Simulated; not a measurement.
Born–Oppenheimer molecular dynamics of C₃H₃ClF₂Si (10 atoms, charge 0, multiplicity 1). It starts from a relaxed structure.

Level of theory: RKS PBE/STO-3G.

| Property | Result |
| --- | --- |
| ensemble | NVE (velocity Verlet) |
| time step | 0.5 fs |
| steps asked | 400 |
| starting velocities drawn for | 500 K |
| seed | 903362 |

Frames 10 fs apart, positions in Å, forces in eV/Å.

Velocities at 0.0 fs (Å/ps):

```
C 4.31 -2.78 -7.36
C -4.67 -1.83 7.48
C 8.29 2.40 4.36
F -0.27 0.13 2.63
Si 0.24 7.26 1.76
F 1.58 0.21 -4.61
Cl -2.97 -3.55 -1.21
H -10.06 -12.02 -41.18
H -1.56 -35.59 -3.87
H -9.68 -9.90 22.31
```

```xyz
10
Properties=species:S:1:pos:R:3:forces:R:3 time_fs=0.0 energy_less_start_eV=0.000 T=500
C 0.435 -1.050 1.202 0.00 0.00 0.00
C -0.009 -0.162 0.053 0.00 0.00 0.01
C -0.358 -0.289 -1.280 0.00 0.01 -0.01
F -0.463 -1.308 -2.171 0.00 0.00 0.00
Si -0.429 1.429 -0.714 0.00 0.00 0.00
F -1.802 2.273 -0.398 0.00 0.00 0.00
Cl 1.046 2.889 -1.204 0.00 0.00 0.00
H 0.451 -2.116 0.899 0.00 0.00 0.00
H -0.243 -0.945 2.074 0.00 0.00 0.00
H 1.455 -0.772 1.541 0.00 0.00 0.00
10
Properties=species:S:1:pos:R:3:forces:R:3 time_fs=10.0 energy_less_start_eV=0.192 T=315
C 0.456 -1.117 1.149 -0.71 -0.61 -0.05
C -0.049 -0.142 0.108 0.68 0.65 -0.49
C -0.290 -0.266 -1.247 -0.94 0.22 -0.45
F -0.462 -1.300 -2.138 0.39 0.53 0.50
Si -0.422 1.479 -0.694 0.11 -2.50 0.16
F -1.798 2.283 -0.441 -0.85 0.55 0.21
Cl 1.021 2.858 -1.217 0.94 0.96 -0.28
H 0.533 -2.093 0.629 0.23 -0.14 0.25
H -0.276 -1.249 1.967 -0.06 0.06 0.23
H 1.429 -0.873 1.604 0.22 0.29 -0.07
10
Properties=species:S:1:pos:R:3:forces:R:3 time_fs=20.0 energy_less_start_eV=0.247 T=262
C 0.444 -1.213 1.108 0.25 1.32 -0.31
C -0.041 -0.102 0.128 0.40 -2.18 -0.18
C -0.288 -0.227 -1.237 -0.61 -0.08 0.45
F -0.443 -1.270 -2.086 0.24 -0.05 -0.20
Si -0.417 1.462 -0.671 -1.26 0.49 -0.01
F -1.826 2.314 -0.475 0.48 -0.27 0.09
Cl 1.019 2.851 -1.237 0.78 0.83 -0.17
H 0.733 -2.124 0.554 -0.26 -0.06 -0.16
H -0.264 -1.474 1.913 -0.25 0.06 0.04
H 1.366 -0.827 1.571 0.23 -0.07 0.44
10
Properties=species:S:1:pos:R:3:forces:R:3 time_fs=30.0 energy_less_start_eV=0.231 T=277
C 0.453 -1.239 1.072 -0.12 -0.52 0.33
C -0.006 -0.177 0.127 -0.35 1.58 -0.33
C -0.334 -0.205 -1.204 -0.13 -1.10 -0.12
F -0.413 -1.242 -2.044 -0.12 -0.77 -1.22
Si -0.446 1.452 -0.643 0.01 0.96 0.65
F -1.837 2.336 -0.504 0.31 -0.27 0.16
Cl 1.036 2.865 -1.261 -0.03 0.02 0.13
H 0.771 -2.112 0.470 0.20 -0.11 0.12
H -0.343 -1.591 1.754 -0.26 0.06 0.08
H 1.281 -0.907 1.709 0.49 0.13 0.20
10
Properties=species:S:1:pos:R:3:forces:R:3 time_fs=40.0 energy_less_start_eV=0.282 T=227
C 0.470 -1.280 1.079 -0.46 0.35 -0.69
C 0.016 -0.171 0.119 0.22 0.39 0.79
C -0.396 -0.242 -1.182 0.09 0.78 -0.29
F -0.388 -1.252 -2.059 -0.26 -0.78 -0.93
Si -0.474 1.468 -0.600 1.43 -0.60 -0.53
F -1.837 2.346 -0.525 -0.57 0.33 0.36
Cl 1.053 2.880 -1.282 -0.57 -0.46 0.41
H 0.880 -2.120 0.487 -0.02 -0.07 -0.07
H -0.442 -1.631 1.582 -0.09 -0.35 0.54
H 1.227 -1.001 1.817 0.23 0.42 0.41
10
Properties=species:S:1:pos:R:3:forces:R:3 time_fs=50.0 energy_less_start_eV=0.406 T=108
C 0.464 -1.301 1.091 -0.03 0.98 -0.41
C 0.037 -0.140 0.147 -1.06 -1.67 -0.99
C -0.440 -0.246 -1.180 1.21 -0.48 -0.08
F -0.377 -1.290 -2.111 -0.44 1.37 1.23
Si -0.462 1.473 -0.573 0.28 0.18 -1.02
F -1.855 2.368 -0.528 0.41 -0.24 0.36
Cl 1.056 2.884 -1.293 -0.60 -0.49 0.49
H 0.991 -2.096 0.525 0.07 0.21 -0.04
H -0.381 -1.780 1.607 -0.59 0.00 -0.06
H 1.103 -0.924 1.886 0.75 0.16 0.52
10
Properties=species:S:1:pos:R:3:forces:R:3 time_fs=60.0 energy_less_start_eV=0.277 T=232
C 0.465 -1.253 1.121 0.19 -0.06 -1.24
C -0.009 -0.205 0.123 -0.21 0.96 0.38
C -0.405 -0.267 -1.192 0.25 0.68 -0.60
F -0.386 -1.274 -2.116 -0.25 0.23 0.18
Si -0.439 1.477 -0.578 -0.53 -0.87 -0.64
F -1.855 2.378 -0.513 0.93 -0.63 0.27
Cl 1.044 2.875 -1.290 -0.23 -0.25 0.33
H 1.103 -1.952 0.543 -0.07 -0.29 0.12
H -0.405 -1.801 1.499 -0.24 -0.31 0.46
H 1.086 -0.884 1.932 0.17 0.54 0.75
10
Properties=species:S:1:pos:R:3:forces:R:3 time_fs=70.0 energy_less_start_eV=0.189 T=318
C 0.478 -1.202 1.134 -0.77 -0.42 -0.49
C -0.075 -0.217 0.114 0.64 0.83 0.22
C -0.345 -0.239 -1.234 -0.43 0.30 0.24
F -0.408 -1.247 -2.114 0.01 -0.60 -0.91
Si -0.430 1.455 -0.606 -0.31 -0.42 -0.18
F -1.813 2.360 -0.484 0.32 -0.34 0.22
Cl 1.025 2.859 -1.279 0.15 0.06 0.15
H 1.192 -1.928 0.686 0.14 0.39 0.02
H -0.335 -1.815 1.548 -0.50 -0.28 0.12
H 0.904 -0.696 1.991 0.76 0.48 0.61
10
Properties=species:S:1:pos:R:3:forces:R:3 time_fs=80.0 energy_less_start_eV=0.258 T=251
C 0.451 -1.151 1.176 0.28 0.99 -0.86
C -0.095 -0.172 0.117 0.63 -0.85 -0.71
C -0.317 -0.209 -1.268 -0.48 -1.93 0.47
F -0.430 -1.241 -2.148 0.21 0.28 -0.14
Si -0.431 1.425 -0.639 0.41 1.07 0.03
F -1.757 2.326 -0.443 -0.87 0.38 0.27
Cl 1.010 2.845 -1.263 0.38 0.26 0.02
H 1.332 -1.714 0.802 -0.39 -0.27 -0.32
H -0.304 -1.826 1.596 -0.30 -0.32 0.07
H 0.863 -0.530 1.961 0.13 0.39 1.17
10
Properties=species:S:1:pos:R:3:forces:R:3 time_fs=90.0 energy_less_start_eV=0.198 T=309
C 0.433 -1.034 1.226 -0.06 -1.37 -1.52
C -0.068 -0.174 0.084 0.28 0.27 0.89
C -0.327 -0.284 -1.264 -0.48 0.91 0.02
F -0.443 -1.234 -2.199 0.07 -0.87 -0.49
Si -0.421 1.419 -0.674 0.09 -0.56 -0.30
F -1.740 2.309 -0.389 -0.90 0.38 0.23
Cl 1.005 2.838 -1.247 0.70 0.50 -0.15
H 1.269 -1.615 0.782 0.37 0.09 0.61
H -0.290 -1.806 1.526 -0.56 -0.13 0.08
H 0.727 -0.515 2.127 0.48 0.78 0.62
10
Properties=species:S:1:pos:R:3:forces:R:3 time_fs=100.0 energy_less_start_eV=0.169 T=337
C 0.421 -0.979 1.258 0.39 -0.58 -0.05
C -0.017 -0.163 0.086 0.05 0.04 -1.29
C -0.371 -0.319 -1.259 0.11 0.07 -0.43
F -0.452 -1.258 -2.262 0.07 0.30 1.04
Si -0.412 1.403 -0.716 -1.32 0.41 0.32
F -1.762 2.306 -0.325 0.57 -0.53 -0.22
Cl 1.019 2.843 -1.235 0.58 0.43 -0.18
H 1.378 -1.528 1.111 -0.28 -0.16 -0.34
H -0.394 -1.683 1.477 -0.01 -0.52 0.41
H 0.599 -0.349 2.125 -0.16 0.54 0.74
10
Properties=species:S:1:pos:R:3:forces:R:3 time_fs=110.0 energy_less_start_eV=0.231 T=277
C 0.410 -0.948 1.325 -0.08 -0.09 -1.53
C 0.037 -0.163 0.026 -0.42 -1.18 0.47
C -0.408 -0.338 -1.290 0.71 0.37 -0.09
F -0.458 -1.274 -2.283 -0.17 0.01 0.66
Si -0.440 1.399 -0.750 -0.32 0.48 0.25
F -1.762 2.282 -0.270 0.34 -0.33 -0.28
Cl 1.047 2.860 -1.227 -0.06 -0.07 -0.04
H 1.388 -1.482 1.288 -0.08 0.43 -0.07
H -0.338 -1.709 1.607 -0.37 -0.17 -0.32
H 0.387 -0.210 2.116 0.46 0.55 0.98
```

Of the whole run (200 fs, mean temperature of the second half 256 K): The conserved energy stayed within 0.092 meV per atom of its start (net change 0.056 meV per atom), so the integration is sound. The temperature averaged 0.51 of the 500 K drawn at the start: a run that starts near a minimum puts about half its kinetic energy into the potential. A run of 0.2 ps of so small a system gives no equilibrium averages. Limits of this set-up: minimal basis.

Time of the run: 6.8 min on 1 CPU thread of a shared host.
